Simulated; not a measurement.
A set of 12 reactions (group exchange), with CCSD(T)/CBS values in kJ/mol:

```
                                                                    reaction      ΔE
     `[AlH2][CH2][GeH3]` + `CS[SiH3]` → `[SiH3]S[CH2][GeH3]` + `[CH3][AlH2]`    12.4
                     `C[SiH2]OCO` + `C=C[Se]CC` → `CC[Se][SiH2]C` + `C=COCO`    56.5
`BN(C=C)[SiH2][SiH3]` + `C=C[SiH2]Br` → `C=C[SiH](Br)C=C` + `BN[SiH2][SiH3]`   -51.0
      `ClB[SiH]1C[SiH2]1` + `CB[SiH3]` → `CB([SiH3])BCl` + `C1[SiH2][SiH2]1`     6.8
                     `S[SiH2]C1=CC1` + `C=CCl` → `C=C(Cl)[SiH2]S` + `C1=CC1`    22.3
      `C[CH2][Al]([SH])[O]C` + `CCC(=O)O` → `C[O][AlH][SH]` + `CCC(C)C(=O)O`    27.8
                                   `CB(C)OC=O` + `C#C` → `C#CB(C)C` + `O=CO`    54.4
                       `C[SiH](O)C(N)=O` + `CCI` → `C[SiH](O)I` + `CCC(N)=O`  -124.0
    `ClC[SiH2][GaH2]` + `[NH2][AlH2]` → `[NH2][AlH][CH2]Cl` + `[SiH3][GaH2]`     2.8
                 `C=CB(C)[SiH3]` + `CBC(F)Cl` → `CBB(C)[SiH3]` + `C=CC(F)Cl`    54.8
         `C[SiH2]C(F)Br` + `[NH2][Zn][Br]` → `C[SiH2][Zn][NH2]` + `FC(Br)Br`   189.5
                 `C[Si](O)(F)Cl` + `CCOC(O)F` → `CCO[Si](C)(F)Cl` + `OC(O)F`     4.9
```

Calculated with an electronic-structure code (gas phase, PBE0-D4/def2-TZVP geometries, no zero-point term in ΔE). CCSD(T)/CBS is the MP2 limit (def2-TZVPP, def2-QZVPP) plus CCSD(T) − MP2 in def2-TZVPP, frozen cores. This one scheme is used for every species. Functionals use def2-TZVPP. def2 core potentials past Kr. For Br, Ga, Ge, I, Se outer-core shells are correlated without core-valence functions, which leaves a few kJ/mol of doubt a bond. Scalar relativity is left out up to krypton. One conformer a species, not always the lowest. Close contacts that the SMILES don't draw, and that count in the energies: Ga···Cl 2.76 Å in `ClC[SiH2][GaH2]`; Cl···Al 2.70 Å in `[NH2][AlH][CH2]Cl`; Cl···B 2.39 Å in `CBC(F)Cl`.

(1) Give the mean, mean absolute and largest difference (level minus CCSD(T)/CBS, kJ/mol) for: PBE-D4, r2SCAN-D4, PBE0-D4, ωB97X-V, r2SCAN, PBE0, MP2/def2-TZVPP, CCSD/def2-TZVPP, CCSD(T)/def2-TZVPP, HF/def2-QZVPP, MP2/def2-QZVPP, HF/CBS(def2), MP2/CBS(def2), CCSD/CBS(def2). (An estimate is asked.)

The largest T1 diagnostic in the set is 0.016, for `O=CO` (customary mark 0.02).

CCSD(T)/CBS is a level of theory with its own doubt, and the functionals carry their triple-zeta basis error, so these figures describe this set and don't rank the functionals.

## Answers

(1) Computed: 
```
             level  mean  mean absolute  largest
            PBE-D4  -3.5            8.2    -33.4
         r2SCAN-D4  -1.7            4.7    -13.9
           PBE0-D4  -3.2            5.6    -15.5
           ωB97X-V  -2.0            2.9     -6.1
            r2SCAN  -1.8            5.1    -14.6
              PBE0  -3.5            6.7    -17.2
    MP2/def2-TZVPP   0.4            3.1      7.0
   CCSD/def2-TZVPP  -0.3            1.7     -4.2
CCSD(T)/def2-TZVPP   0.1            1.8     -6.7
     HF/def2-QZVPP  -0.7            9.5     35.9
    MP2/def2-QZVPP   0.4            2.5      5.8
      HF/CBS(def2)  -0.6            9.5     36.2
     MP2/CBS(def2)   0.3            2.3     -6.5
    CCSD/CBS(def2)  -0.5            2.1      6.1
```

Wall times of runs on species here (4 to 17 atoms): PBE-D4/def2-TZVPP single point (48 runs), 0.35 to 13 s each on 2 to 4 threads, plus one NVIDIA H100 GPU for 9 of the runs; r2SCAN-D4/def2-TZVPP single point (48 runs), 0.5 to 12 s each on 2 to 4 threads, plus one NVIDIA H100 GPU for 9 of the runs; wB97X-V/def2-TZVPP single point (48 runs), 0.8 to 16 s each on 2 to 4 threads, plus one NVIDIA H100 GPU for 9 of the runs; PBE0-D4/def2-TZVP relaxation (48 runs), 1.4 s to 2.9 min each on 2 to 4 threads, plus one NVIDIA H100 GPU for 10 of the runs; CCSD(T)/def2-TZVPP single point (46 runs), 1.1 s to 17 min each on 2 to 4 threads, plus one NVIDIA H100 GPU for 10 of the runs; PBE0-D4/def2-TZVP vibrational analysis (31 runs), 6 s to 4.9 min each on 2 to 4 threads, plus one NVIDIA H100 GPU for 2 of the runs. They ran on various AMD EPYC, Arm Neoverse and Intel Xeon processors (where recorded). Some hosts and some GPUs were shared, and the program was a development build.
